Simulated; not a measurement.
Program: an electronic-structure code. Geometries: PBE0-D4/def2-TZVP. ΔE: electronic, gas phase. CCSD(T)/CBS is the MP2 limit (def2-TZVPP, def2-QZVPP) plus CCSD(T) − MP2 in def2-TZVPP, frozen cores. DFT in def2-TZVPP. B3LYP here is the variant with VWN-RPA as its local correlation; programs differ in this. Each species was taken in one conformer, which may not be the lowest.

Consider the substitution at a C–B bond: `CB(C)CO` + `O[SiH]([SiH3])Cl` → `CO[SiH]([SiH3])Cl` + `CBCO`.

CCSD(T)/CBS gives +103.0 kJ/mol.

Another level gave +101.6 kJ/mol. Which?
A. MP2/def2-TZVPP
B. HF/def2-TZVPP
C. B3LYP-D4/def2-TZVPP
D. ωB97M-V/def2-TZVPP

D. ωB97M-V 101.6, B3LYP-D4 94.9, HF/def2-TZVPP 84.9, MP2/def2-TZVPP 106.7 kJ/mol.

Largest T1 diagnostic among the species: 0.012.

In def2-TZVPP, CCSD(T) changes the Hartree–Fock value by +16.1 kJ/mol (the triples alone add +1.1 kJ/mol) and MP2 changes it by +21.8 kJ/mol.

CCSD(T)/CBS has its own doubt, a few kJ/mol and more with outer-core shells, so smaller differences from it don't rank the levels.

Wall-clock times of runs on species here: PBE0-D4/def2-TZVP vibrational analysis (3 runs), 2 to 3.2 min each. They ran on 2 to 4 threads of Arm Neoverse V2 (where recorded). Some shared hosts; development build.
